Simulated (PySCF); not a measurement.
## Spinor energies of Mt¹⁰³⁺ (meitnerium, charge +103)

Start: [He] 2s2 2p2; 2p1/2 filled at m_j = -1/2, +1/2. Calculated with PySCF 2.14 in an uncontracted even-tempered set (15 s from 120 bohr⁻², ratio 2.4; 14 p from 160 bohr⁻², ratio 2.4; 5 d from 510 bohr⁻², ratio 2.6; 4 f from 760 bohr⁻², ratio 2.6): generalised Hartree-Fock with the X2C-1e Hamiltonian and a Gaussian nucleus; one run each with spin-orbit coupling (SO) switched off, then screened by Boettger's factors.

| spinor shell | electrons | ε, spin-free (eV) | ε, screened SO (eV) | weight of nominal j (screened SO) | rms radius, screened SO (bohr) |
| --- | --- | --- | --- | --- | --- |
| 1s1/2 | 2 | -193742.3 | -193318.8 | 1.000 | 0.0114 |
| 2s1/2 | 2 | -49325.3 | -49191.9 | 1.000 | 0.0456 |
| 2p1/2 | 2 | -41236.1 | -48662.0 | 1.000 | 0.0372 |

| quantity | spin-free | screened SO |
| --- | --- | --- |
| E (hartree) | -21377.26480 | -21930.71238 |
| M_J | 0 | 0 |
| ⟨J²⟩ | 2.000 | 0.000 |
| ⟨L²⟩ | 2.000 | 1.333 |
| ⟨S²⟩ | 2.000 | 1.333 |

Breit and QED terms are absent; they matter most for the inner s and p1/2 levels.

Densities and radii are taken from the X2C orbitals without a picture-change correction, which distorts them close to the nucleus.

Without spin-orbit coupling the j labels of p, d and f shells carry no meaning; the spin-free column gives the mean over the occupied spinors of each nl shell.

Timing: of two timed runs behind this, the shorter took 4.4 s of wall time and the longer 8.3 s, on one thread of Arm Neoverse V1. The hosts were shared, so the times are rough. Work shared with other runs, such as the integrals, isn't counted.
